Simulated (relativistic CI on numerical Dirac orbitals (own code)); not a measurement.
**Forbidden transitions in Og LXIX**

Method of calculation: Dirac-Coulomb-Breit CI, KLI orbitals optimised for each configuration, model QED (radiative potential, 1s self-energy scaled to tabulated hydrogen-like ionisation energies up to Z = 110 and extrapolated), unscaled Slater integrals (own radial code, finite nucleus).

Configuration list (outside the closed core [Ar] 3d10): 4s²4p⁶4d¹⁰4f⁴, 4s²4p⁶4d¹⁰4f³5s, 4s²4p⁵4d¹⁰4f⁵, 4s²4p⁶4d¹⁰4f²5s², 4s²4p⁶4d¹⁰4f²5s5p, 4s4p⁶4d¹⁰4f⁵, 4s²4p⁶4d⁹4f³5s², 4s²4p⁶4d¹⁰4f³5d, 4s²4p⁶4d¹⁰4f²5p², 4s²4p⁶4d¹⁰4f³6s. Levels of other configurations are missing.

```csv
λ vac (Å),Lower,Upper,Type,A (s⁻¹),E lower (cm⁻¹),E upper (cm⁻¹)
140.96,4s²4p⁶4d¹⁰4f⁴ ³H4 [1],4s²4p⁶4d¹⁰4f⁴ ³H5 [20],M1,7.39e+04,0,709425
141.16,4s²4p⁶4d¹⁰4f⁴ ³H4 [1],4s²4p⁶4d¹⁰4f⁴ ³F3 [19],M1,9.51e+03,0,708407
149.56,4s²4p⁶4d¹⁰4f⁴ ³H4 [1],4s²4p⁶4d¹⁰4f⁴ ³G4 [18],M1,4.02e+04,0,668630
155.08,4s²4p⁶4d¹⁰4f⁴ ³F2 [2],4s²4p⁶4d¹⁰4f⁴ ⁵D2 [21],M1,1.28e+05,67289,712120
167.93,4s²4p⁶4d¹⁰4f⁴ ³H4 [1],4s²4p⁶4d¹⁰4f⁴ ³F4 [15],M1,8.95e+04,0,595473
177.02,4s²4p⁶4d¹⁰4f⁴ ³F2 [2],4s²4p⁶4d¹⁰4f⁴ ⁵D1 [16],M1,9.91e+04,67289,632188
180.53,4s²4p⁶4d¹⁰4f⁴ ³H4 [1],4s²4p⁶4d¹⁰4f⁴ ³I5 [14],M1,1.31e+05,0,553933
193.04,4s²4p⁶4d¹⁰4f⁴ ⁵I5 [4],4s²4p⁶4d¹⁰4f⁴ ³H4 [26],M1,6.62e+05,424140,942164
193.34,4s²4p⁶4d¹⁰4f⁴ ⁵I5 [4],4s²4p⁶4d¹⁰4f⁴ ⁵I5 [25],M1,6.94e+05,424140,941352
194.94,4s²4p⁶4d¹⁰4f⁴ ³H4 [1],4s²4p⁶4d¹⁰4f⁴ ³F3 [12],M1,9.11e+04,0,512984
201.26,4s²4p⁶4d¹⁰4f⁴ ³H4 [1],4s²4p⁶4d¹⁰4f⁴ ³G3 [10],M1,7.00e+05,0,496881
207.38,4s²4p⁶4d¹⁰4f⁴ ⁵I4 [5],4s²4p⁶4d¹⁰4f⁴ ³H4 [26],M1,2.43e+06,459952,942164
207.73,4s²4p⁶4d¹⁰4f⁴ ⁵I4 [5],4s²4p⁶4d¹⁰4f⁴ ⁵I5 [25],M1,1.98e+06,459952,941352
215.77,4s²4p⁶4d¹⁰4f⁴ ³F2 [2],4s²4p⁶4d¹⁰4f⁴ ³P2 [13],M1,3.71e+05,67289,530738
217.41,4s²4p⁶4d¹⁰4f⁴ ³H4 [1],4s²4p⁶4d¹⁰4f⁴ ⁵I4 [5],M1,1.82e+06,0,459952
218.60,4s²4p⁶4d¹⁰4f⁴ ⁵I5 [4],4s²4p⁶4d¹⁰4f⁴ ⁵I6 [22],M1,3.87e+06,424140,881607
219.38,4s²4p⁶4d¹⁰4f⁴ ³K6 [7],4s²4p⁶4d¹⁰4f⁴ ⁵I5 [25],M1,1.12e+05,485525,941352
224.37,4s²4p⁶4d¹⁰4f⁴ ³F2 [2],4s²4p⁶4d¹⁰4f⁴ ³F3 [12],M1,2.33e+06,67289,512984
224.58,4s²4p⁶4d¹⁰4f⁴ ³G3 [10],4s²4p⁶4d¹⁰4f⁴ ³H4 [26],M1,9.29e+05,496881,942164
227.40,4s²4p⁶4d¹⁰4f⁴ ³L7 [8],4s²4p⁶4d¹⁰4f⁴ ³M8 [24],M1,6.63e+05,490280,930042
229.10,4s²4p⁶4d¹⁰4f⁴ ³M8 [9],4s²4p⁶4d¹⁰4f⁴ ³M8 [24],M1,1.41e+06,493551,930042
229.79,4s²4p⁶4d¹⁰4f⁴ ³F2 [2],4s²4p⁶4d¹⁰4f⁴ ⁵G2 [11],M1,1.05e+06,67289,502475
231.33,4s²4p⁶4d¹⁰4f⁴ ³K6 [7],4s²4p⁶4d¹⁰4f⁴ ⁵I7 [23],M1,1.34e+06,485525,917817
232.78,4s²4p⁶4d¹⁰4f⁴ ³F2 [2],4s²4p⁶4d¹⁰4f⁴ ³G3 [10],M1,3.97e+04,67289,496881
233.90,4s²4p⁶4d¹⁰4f⁴ ³L7 [8],4s²4p⁶4d¹⁰4f⁴ ⁵I7 [23],M1,9.00e+05,490280,917817
235.77,4s²4p⁶4d¹⁰4f⁴ ³H4 [1],4s²4p⁶4d¹⁰4f⁴ ⁵I5 [4],M1,2.43e+06,0,424140
242.42,4s²4p⁶4d¹⁰4f⁴ ³F2 [2],4s²4p⁶4d¹⁰4f⁴ ⁵F1 [6],M1,1.22e+06,67289,479800
243.31,4s²4p⁶4d¹⁰4f⁴ ³P0 [3],4s²4p⁶4d¹⁰4f⁴ ⁵D1 [16],M1,1.61e+06,221196,632188
252.47,4s²4p⁶4d¹⁰4f⁴ ³K6 [7],4s²4p⁶4d¹⁰4f⁴ ⁵I6 [22],M1,3.64e+05,485525,881607
258.12,4s²4p⁶4d¹⁰4f⁴ ³I5 [14],4s²4p⁶4d¹⁰4f⁴ ⁵I5 [25],M1,3.86e+05,553933,941352
350.53,4s²4p⁶4d¹⁰4f⁴ ⁵I5 [4],4s²4p⁶4d¹⁰4f⁴ ³H5 [20],M1,4.36e+03,424140,709425
400.84,4s²4p⁶4d¹⁰4f⁴ ⁵I4 [5],4s²4p⁶4d¹⁰4f⁴ ³H5 [20],M1,3.78e+03,459952,709425
446.63,4s²4p⁶4d¹⁰4f⁴ ³K6 [7],4s²4p⁶4d¹⁰4f⁴ ³H5 [20],M1,2.20e+03,485525,709425
479.21,4s²4p⁶4d¹⁰4f⁴ ⁵I4 [5],4s²4p⁶4d¹⁰4f⁴ ³G4 [18],M1,9.39e+03,459952,668630
485.60,4s²4p⁶4d¹⁰4f⁴ ⁵G2 [11],4s²4p⁶4d¹⁰4f⁴ ³F3 [19],M1,5.92e+03,502475,708407
511.71,4s²4p⁶4d¹⁰4f⁴ ³F3 [12],4s²4p⁶4d¹⁰4f⁴ ³F3 [19],M1,5.82e+03,512984,708407
562.50,4s²4p⁶4d¹⁰4f⁴ ³K6 [7],4s²4p⁶4d¹⁰4f⁴ ³H6 [17],M1,1.39e+03,485525,663304
577.96,4s²4p⁶4d¹⁰4f⁴ ³L7 [8],4s²4p⁶4d¹⁰4f⁴ ³H6 [17],M1,3.41e+03,490280,663304
642.48,4s²4p⁶4d¹⁰4f⁴ ³F3 [12],4s²4p⁶4d¹⁰4f⁴ ³G4 [18],M1,2.53e+04,512984,668630
770.46,4s²4p⁶4d¹⁰4f⁴ ⁵I5 [4],4s²4p⁶4d¹⁰4f⁴ ³I5 [14],M1,3.05e+03,424140,553933
871.86,4s²4p⁶4d¹⁰4f⁴ ³I5 [14],4s²4p⁶4d¹⁰4f⁴ ³G4 [18],M1,4.00e+03,553933,668630
877.56,4s²4p⁶4d¹⁰4f⁴ ³F4 [15],4s²4p⁶4d¹⁰4f⁴ ³H5 [20],M1,3.98e+03,595473,709425
1064.0,4s²4p⁶4d¹⁰4f⁴ ⁵I4 [5],4s²4p⁶4d¹⁰4f⁴ ³I5 [14],M1,3.28e+03,459952,553933
1212.3,4s²4p⁶4d¹⁰4f⁴ ³F3 [12],4s²4p⁶4d¹⁰4f⁴ ³F4 [15],M1,2.72e+03,512984,595473
1629.1,4s²4p⁶4d¹⁰4f⁴ ⁵I5 [4],4s²4p⁶4d¹⁰4f⁴ ³K6 [7],M1,3.24e+03,424140,485525
```

Terms are leading LS components. Brackets give the number of a level in order of energy, since labels repeat. The list gives strong lines, with weight on those to low levels, among the lowest 200 of 2929 levels, so that lines to higher ones, which can be the strongest, are missing. Levels whose partners in the same complex of configurations lie outside the list can be far off, and so can their lines. Rates are taken at the computed energies, electric ones in the length gauge.

At this charge energies of transitions that change n are usually good to better than 1 %, and those within a shell (Δn = 0) to a few per cent.

LS names give the leading component of a level, which can be under half, so a name can repeat, a term be missing and a line seem to break the LS rules.

Run time: the calculation behind this took 3 s (wall time) on one thread (processor not recorded).
